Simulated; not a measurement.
Starting geometry of a relaxation: NbO2F, start shape: T-shaped, trans O/O.

```xyz
4

Nb    -0.5687     0.0000     0.0000
O     -0.5687     0.0000     2.1305
O     -0.5687     0.0000    -2.1305
F      1.7060     0.0000     0.0000
```
Charge 0, spin multiplicity 1.

Level of theory: PBE0-D3(BJ)/def2-TZVP with def2 ECPs, restricted as run.

After 8 energy evaluations the energy has fallen by 198.8 kcal/mol and the intended bonds are there, in a shape that is trigonal planar. The end point (C2v): first-order saddle, 147i cm⁻¹. The lowest imaginary mode moves mainly O2, O3, F4, Nb1. The symmetry of the start probably held the run here.
Pushed off the saddle, the structure relaxes by a further 3.95 kcal/mol and now the bonds are those of the previous point, in a shape that is pyramidal, angles summing to 335° (now against before: sorted bond angles differing by up to 11°). The end point (Cs): minimum.

Final geometry:
```xyz
4

Nb    -0.0268     0.2752     0.0000
O     -0.8879    -0.2557     1.3720
O     -0.8879    -0.2557    -1.3720
F      1.8025    -0.2303     0.0000
```

Bonds are judged by distance (1.2 times the sum of covalent radii, 1.32 for bridging hydrogen, 1.5 where pieces are held stiffly; atoms across a flat four-ring of two O, N, S or halogen bridges, and doubly bridged s-block atoms, are not joined).
